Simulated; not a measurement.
The neptunium ion Np+, configuration [Rn] 5f4 6d0.75 7s1 7d0.25 (fractional occupations, a model configuration).

Calculated with a radial shooting solver on a logarithmic mesh with Libxc functionals: scalar-relativistic Kohn-Sham, LDA (Slater exchange, Perdew-Wang correlation), spin-unpolarised, spherical densities, finite nucleus; Fermi nuclear charge, rms radius 5.7436 fm.

Energy parts (hartree):
total: -28733.7889
kinetic: 33887.5169
electron-nucleus: -72810.5453
Hartree: 10655.8701
exchange-correlation: -466.6305

Orbitals (lengths in bohr, moments of r in powers of bohr; <r^-3> diverges for s and p1/2; r(max) is where P^2 peaks):
| orbital | occ. | eigenvalue (hartree) | <1/r> | r(max) | <r^-3> |
|---|---|---|---|---|---|
| 1s | 2 | -4371.139 | 124.9 | 0.007980 | - |
| 2s | 2 | -821.0993 | 29.45 | 0.04755 | - |
| 2p | 6 | -680.4578 | 24.48 | 0.04072 | 49690 |
| 3s | 2 | -208.2989 | 10.85 | 0.1347 | - |
| 3p | 6 | -169.3418 | 9.454 | 0.1376 | 12100 |
| 3d | 10 | -135.9236 | 8.763 | 0.1125 | 1333 |
| 4s | 2 | -53.62795 | 4.741 | 0.2996 | - |
| 4p | 6 | -40.89735 | 4.161 | 0.3206 | 3202 |
| 4d | 10 | -28.23195 | 3.759 | 0.3236 | 322.1 |
| 4f | 14 | -14.86865 | 3.418 | 0.2801 | 72.30 |
| 5s | 2 | -12.23504 | 2.151 | 0.6203 | - |
| 5p | 6 | -8.25937 | 1.853 | 0.6897 | 772.2 |
| 5d | 10 | -4.11994 | 1.538 | 0.7789 | 63.44 |
| 5f | 4 | -0.43380 | 0.9662 | 1.019 | 6.259 |
| 6s | 2 | -2.11354 | 0.9198 | 1.316 | - |
| 6p | 6 | -1.15849 | 0.7291 | 1.574 | 124.5 |
| 6d | 0.75 | -0.33265 | 0.4466 | 2.288 | 4.725 |
| 7s | 1 | -0.38404 | 0.3464 | 3.219 | - |
| 7d | 0.25 | -0.09898 | 0.1488 | 7.735 | 0.5505 |

The highest occupied level is 7d at -2.693 eV. The density falls to 0.001 e/bohr^3 at r = 4.66 bohr. Summed over all electrons, <r^2> = 95.21 bohr^2, which gives a Langevin (diamagnetic) susceptibility term of -75.4 x 10^-6 cm^3/mol.

Cost: the calculation behind this needed 0.28 s on one thread (processor not recorded).
